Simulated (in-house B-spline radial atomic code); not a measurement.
Cf⁵⁺. Computed with a B-spline radial atomic code. Model: all-electron spherical atom, spin shells full or empty, radial basis limit, no spin-orbit coupling, Breit or QED, empty-state partial waves extrapolated as (l+1/2)^-4, RPA, G0W0 and static COHSEX of the highest shell as one setting changes (uncorrelated shells keep exact exchange).

Without the two-electron picture change, core correlation of heavy ions comes too large.

Given: element Cf; charge 5; filled core Rn; hamiltonian one-electron scalar X2C; mean-field start LDA VWN5; highest l of empty states 9; nuclear rms radius 5.8435 fm; highest mean-field shell 5f up.

Shell: 5f 7 0 (electrons up and down).

```json
{"lowest nl shells left uncorrelated": "0", "RPA correlation energy (hartree)": "-8.8112", "G0W0 level (eV)": "-77.028", "G0W0 minus most complete (meV)": "0", "COHSEX level (eV)": "-81.896", "linearised minus solved G0W0 (meV)": "-97.3"}
{"lowest nl shells left uncorrelated": "1", "RPA correlation energy (hartree)": "?", "G0W0 level (eV)": "?", "G0W0 minus most complete (meV)": "?", "COHSEX level (eV)": "?", "linearised minus solved G0W0 (meV)": "?"}
{"lowest nl shells left uncorrelated": "2", "RPA correlation energy (hartree)": "?", "G0W0 level (eV)": "?", "G0W0 minus most complete (meV)": "?", "COHSEX level (eV)": "?", "linearised minus solved G0W0 (meV)": "?"}
{"lowest nl shells left uncorrelated": "3", "RPA correlation energy (hartree)": "-7.5892", "G0W0 level (eV)": "-77.028", "G0W0 minus most complete (meV)": "0.6", "COHSEX level (eV)": "-81.895", "linearised minus solved G0W0 (meV)": "-97.3"}
{"lowest nl shells left uncorrelated": "4", "RPA correlation energy (hartree)": "-7.3819", "G0W0 level (eV)": "-77.026", "G0W0 minus most complete (meV)": "1.9", "COHSEX level (eV)": "-81.893", "linearised minus solved G0W0 (meV)": "-97.3"}
{"lowest nl shells left uncorrelated": "5", "RPA correlation energy (hartree)": "-6.7326", "G0W0 level (eV)": "-77.021", "G0W0 minus most complete (meV)": "7.2", "COHSEX level (eV)": "-81.89", "linearised minus solved G0W0 (meV)": "-97.1"}
{"lowest nl shells left uncorrelated": "6", "RPA correlation energy (hartree)": "-5.6332", "G0W0 level (eV)": "-77.019", "G0W0 minus most complete (meV)": "9.5", "COHSEX level (eV)": "-81.929", "linearised minus solved G0W0 (meV)": "-97"}
{"lowest nl shells left uncorrelated": "7", "RPA correlation energy (hartree)": "-5.4437", "G0W0 level (eV)": "-77.015", "G0W0 minus most complete (meV)": "13.2", "COHSEX level (eV)": "-81.918", "linearised minus solved G0W0 (meV)": "-96.9"}
{"lowest nl shells left uncorrelated": "8", "RPA correlation energy (hartree)": "-4.8676", "G0W0 level (eV)": "-77.002", "G0W0 minus most complete (meV)": "26.4", "COHSEX level (eV)": "-81.883", "linearised minus solved G0W0 (meV)": "-96.5"}
{"lowest nl shells left uncorrelated": "9", "RPA correlation energy (hartree)": "-3.856", "G0W0 level (eV)": "-76.975", "G0W0 minus most complete (meV)": "52.8", "COHSEX level (eV)": "-81.812", "linearised minus solved G0W0 (meV)": "-95.6"}
{"lowest nl shells left uncorrelated": "10", "RPA correlation energy (hartree)": "-2.3916", "G0W0 level (eV)": "-76.94", "G0W0 minus most complete (meV)": "88.2", "COHSEX level (eV)": "-81.644", "linearised minus solved G0W0 (meV)": "-94.4"}
{"lowest nl shells left uncorrelated": "11", "RPA correlation energy (hartree)": "-2.2465", "G0W0 level (eV)": "-76.922", "G0W0 minus most complete (meV)": "106.1", "COHSEX level (eV)": "-81.609", "linearised minus solved G0W0 (meV)": "-93.8"}
{"lowest nl shells left uncorrelated": "12", "RPA correlation energy (hartree)": "-1.7807", "G0W0 level (eV)": "-76.881", "G0W0 minus most complete (meV)": "147.1", "COHSEX level (eV)": "-81.473", "linearised minus solved G0W0 (meV)": "-93.8"}
{"lowest nl shells left uncorrelated": "13", "RPA correlation energy (hartree)": "-0.86981", "G0W0 level (eV)": "-77.014", "G0W0 minus most complete (meV)": "14", "COHSEX level (eV)": "-81.469", "linearised minus solved G0W0 (meV)": "-105.8"}
{"lowest nl shells left uncorrelated": "14", "RPA correlation energy (hartree)": "-0.72264", "G0W0 level (eV)": "-77.043", "G0W0 minus most complete (meV)": "-14.7", "COHSEX level (eV)": "-81.299", "linearised minus solved G0W0 (meV)": "-114.7"}
{"lowest nl shells left uncorrelated": "15", "RPA correlation energy (hartree)": "-0.24627", "G0W0 level (eV)": "-77.683", "G0W0 minus most complete (meV)": "-655.2", "COHSEX level (eV)": "-80.331", "linearised minus solved G0W0 (meV)": "-37.4"}
```

Problem. What follows for lowest nl shells left uncorrelated = 1?

Solution. RPA correlation energy -8.4891 hartree; G0W0 level -77.028 eV; G0W0 minus most complete 0 meV; COHSEX level -81.896 eV; linearised minus solved G0W0 -97.3 meV.

Problem. What follows for lowest nl shells left uncorrelated = 2?

Solution. RPA correlation energy -8.2557 hartree; G0W0 level -77.028 eV; G0W0 minus most complete 0.1 meV; COHSEX level -81.895 eV; linearised minus solved G0W0 -97.3 meV.

Cost: 16 timed runs behind this needed 1.1 to 8.3 s of wall time each (median 4.5 s), on one thread of Intel Xeon 6975P-C (Granite Rapids). The hosts were shared, so the times are rough.
